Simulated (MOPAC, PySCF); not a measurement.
Stepwise substitution at one centre (In Br-N(CH3)2). All species are isolated molecules in the gas phase. One relaxed conformer stands for each flexible species; it need not be the lowest. Strings in code marks are SMILES.

Quantity: redistribution energy (mixed species minus the weighted end members), in kcal/mol. Semi-empirical values (MOPAC) are differences of heats of formation.

Level 1: B3LYP/LANL2DZ // B3LYP-D3(BJ)/def2-SVP (PySCF)
Level 2: M06-2X/6-31G* (LANL2DZ on In) // B3LYP-D3(BJ)/def2-SVP (PySCF)
Level 3: frozen-core MP2/6-31G* (LANL2DZ on In) // B3LYP-D3(BJ)/def2-SVP (PySCF)
Level 4: AM1 // B3LYP-D3(BJ)/def2-SVP (MOPAC)

| species | level 2 | level 3 | level 4 |
|---|---|---|---|
| 2 of 3 Br replaced by N(CH3)2: `C[N](C)[In]([Br])[N](C)C` (C–N–In–Br torsion 174°, Br–In–N–C torsion -11°) | -4.98 | -5.99 | 1.01 |
| 1 of 3 Br replaced by N(CH3)2: `C[N](C)[In]([Br])[Br]` (C–N–In–Br torsion 180°) | -5.76 | -6.68 | -1.55 |

Task: What does level 1 give for each?

Result: 
- 2 of 3 Br replaced by N(CH3)2: `C[N](C)[In]([Br])[N](C)C` (C–N–In–Br torsion 174°, Br–In–N–C torsion -11°): -7.10
- 1 of 3 Br replaced by N(CH3)2: `C[N](C)[In]([Br])[Br]` (C–N–In–Br torsion 180°): -7.90
